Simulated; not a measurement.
Values are calculated unless marked as measured or tabulated.
Species: No I. Configuration: [Hg] 5f14 6p5 7s2 6f1 (not the ground configuration). Code: a radial shooting solver on a logarithmic mesh with Libxc functionals. Model: Dirac Kohn-Sham, revPBE, spin-unpolarised, spherical densities, point nucleus; open shells are shared between the two j in proportion to 2j + 1.

Normalised radial functions P(r) = r R(r) (large component), r in bohr:

r            5f5/2    5f7/2    6f7/2
0.0008552   0.0000   0.0000   0.0000
0.001485    0.0000   0.0000   0.0000
0.002559    0.0000   0.0000   0.0000
0.004444    0.0000   0.0000   0.0000
0.007718    0.0001   0.0001   0.0000
0.0134      0.0009   0.0007   0.0000
0.02309     0.0054   0.0044   0.0000
0.04011     0.0303   0.0264   0.0002
0.06965     0.1336   0.1218   0.0011
0.121       0.3936   0.3715   0.0033
0.2084      0.5668   0.5557   0.0049
0.362      -0.0417  -0.0100  -0.0002
0.6286     -0.9792  -0.9409  -0.0082
1.092      -0.8927  -0.8982  -0.0064
1.881      -0.3589  -0.3834   0.0034
3.267      -0.0711  -0.0847   0.0233
5.673      -0.0049  -0.0071   0.0704
9.853      -0.0001  -0.0001   0.1788
16.98      0.0000  0.0000   0.2892
29.48      0.0000  0.0000   0.0703
51.2        0.0000   0.0000   0.0015

5f5/2: eigenvalue -16.546 eV, 1 radial node at r = 0.354 bohr, <r> = 1.02 bohr, 90 % of the charge inside 1.62 bohr. 5f7/2: eigenvalue -14.173 eV, 1 radial node at r = 0.360 bohr, <r> = 1.06 bohr, 90 % of the charge inside 1.70 bohr. 6f7/2: eigenvalue -0.439 eV, 2 radial nodes at r = 0.358, 1.61 bohr, <r> = 16.8 bohr, 90 % of the charge inside 23.2 bohr.

Cost: the calculation behind this took 0.32 s (wall time) on one thread (processor not recorded).
